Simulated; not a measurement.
A barrier at the coupled-cluster level

Start structure (BH$_{2}$BrCl$_{2}$, closed shell), relaxed at PBE0-D4/def2-TZVP:

```xyz
6
angstrom
B -0.3822 -0.2894 -1.0632
H 0.0869 0.7975 -1.1425
Cl 0.6158 -1.6788 -1.3548
Cl -2.0729 -0.4718 -0.7168
H 1.1392 1.4703 2.0189
Br 0.6132 0.1721 2.2584
```

The step: BHCl₂ ([Cl][BH][Cl]) + HBr → BBrCl₂ ([Cl][B]([Cl])[Br]) + H₂; bonds formed: B1–Br6, H2–H5; bonds broken: B1–H2, H5–Br6. Computed with an electronic-structure code (basis: def2-TZVPP and def2-QZVPP); correlated methods freeze the cores. Filled d shells of the heavier atoms are correlated. The def2 sets are not built for correlating such inner shells, so the correlated values are less sure here. Extrapolation: Hartree–Fock as exp(−7.88 √X), correlation as X^−2.97. Energies below are by CCSD(T) at an estimated basis limit (MP2 extrapolated from triple and quadruple zeta, plus CCSD(T) − MP2 in triple zeta).

Question: What are the electronic barrier and the energy of the step, from the start structure to the end structure? (Judge from chemistry; the value comes from the calculation.)

Answer: Computed: Barrier 106.6 kJ/mol; step energy -40.8 kJ/mol (downhill); reverse barrier, their difference, 147.3 kJ/mol. Barrier and step energy count from the start structure, the reverse barrier from the end structure.

The saddle point: One imaginary mode of 743i cm⁻¹.
```tsv
pair	start (Å)	saddle (Å)	end (Å)
B1–Br6	3.50	2.30	1.90
H2–H5	3.40	1.06	0.75
B1–H2	1.19	1.29	3.30
H5–Br6	1.42	1.69	3.59
```

Zero-point energy (harmonic, PBE0-D4): ZPE is 56.7 kJ/mol at the start and 57.2 kJ/mol at the saddle, so the barrier goes from 106.6 to 107.1 kJ/mol.

T1 diagnostic: at most 0.011. The start structure is not quite a true minimum (one mode of 51i cm⁻¹).

Labels in which every atom is bracketed show which atoms are joined, not bond orders.

For scale, one of the runs: CCSD(T)/def2-TZVPP, 191 basis functions, launched by `dft run in.yaml --threads 4 --pin off --events-out ev --progress --plain --max-ram 9574MiB`. The run took 20 s on 4 CPU threads of an Arm Neoverse V1 (shared host), with 1.4 GiB of host memory at its peak.
